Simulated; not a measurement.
Task: Species: Th2+. Configuration: [Rn] 5f1 6d1. Calculated with a radial shooting solver on a logarithmic mesh with Libxc functionals: Dirac Kohn-Sham, BLYP, spin-unpolarised, spherical densities, finite nucleus; open shells fill j = l - 1/2 first; Fermi nuclear charge, rms radius 5.7848 fm. Some entries of the table are withheld. Estimate them.

orbital,occ.,eigenvalue (eV),<r^2> (bohr^2)
1s1/2,2,-109681.8,0.0002787
2s1/2,2,-20325.27,0.004120
2p1/2,2,-19604.23,(1)
2p3/2,4,-16170.76,(2)
3s1/2,2,-5098.654,0.02664
3p1/2,2,-4766.866,0.02397
3p3/2,4,-3980.538,0.03013
3d3/2,4,-3443.705,(3)
3d5/2,6,-3282.292,(4)
4s1/2,2,-1287.070,0.1243
4p1/2,2,-1137.850,0.1243
4p3/2,4,-935.1934,0.1525
4d3/2,4,-694.3540,0.1530
4d5/2,6,-656.8639,0.1622
4f5/2,6,-340.9081,(5)
4f7/2,8,-331.3528,(6)
5s1/2,2,-289.4173,0.5457
5p1/2,2,-232.5019,0.5972
5p3/2,4,-186.1064,0.7346
5d3/2,4,-102.6516,0.9561
5d5/2,6,-95.8671,1.018
6s1/2,2,-55.2741,2.696
6p1/2,2,-39.1786,3.409
6p3/2,4,-31.6576,4.360
6d3/2,1,-13.9171,9.285
5f5/2,1,-13.5547,3.411
6d5/2,0,-13.3405,9.969
5f7/2,0,-12.9623,3.633

Result: 
(1) 2p1/2 <r^2> (bohr^2): 0.002849
(2) 2p3/2 <r^2> (bohr^2): 0.004017
(3) 3d3/2 <r^2> (bohr^2): 0.02267
(4) 3d5/2 <r^2> (bohr^2): 0.02432
(5) 4f5/2 <r^2> (bohr^2): 0.1589
(6) 4f7/2 <r^2> (bohr^2): 0.1636

Timing: the calculation behind this took 0.26 s on one thread (processor not recorded).
